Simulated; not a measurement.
Effect of the nuclear size on the berkelium ion Bk+, [Rn] 5f9 7s1. Method: Dirac Kohn-Sham, exchange-only LDA, spin-unpolarised, spherical densities, finite nucleus; open shells are shared between the two j in proportion to 2j + 1; Fermi nuclear charge, rms radius 5.82 fm; computed with a radial shooting solver on a logarithmic mesh with Libxc functionals. The rms radius is varied about that value; shifts are against it.

rms radius (fm)  total energy shift (eV)  density at nucleus (e/bohr^3)  1s1/2 shift (meV)  2s1/2 shift (meV)  6s1/2 shift (meV)  6p1/2 shift (meV)  7s1/2 shift (meV)  5f7/2 shift (meV)  7p1/2 (empty) shift (meV)
4.9081                              -171                      1.049e+07             -65200             -11600              -39.2              -1.27              -3.43               3.80                      0.506
5.3908                             -81.4                       9.88e+06             -31000              -5520              -18.7             -0.608              -1.63               1.81                      0.240
5.8153                                 0                      9.411e+06              0.000              0.000              0.000              0.000              0.000              0.000                      0.000
6.3678                               109                      8.877e+06              41600               7400               25.0              0.824               2.19              -2.43                     -0.322
6.6294                               162                       8.65e+06              61800              11000               37.1               1.23               3.25              -3.60                     -0.477

Slopes of the eigenvalues against <r^2> in GHz/fm^2, as finite differences over the two radii next to the reference (eigenvalue slopes, not the field-shift constants of lines): 1s1/2 1530000, 2s1/2 272000, 6s1/2 919, 6p1/2 30.1, 7s1/2 80.4, 5f7/2 -89.1, 7p1/2 (empty) -11.8.

Time and hardware: 5 timed runs behind this took 0.2 s of wall time each, on one thread (processor not recorded).
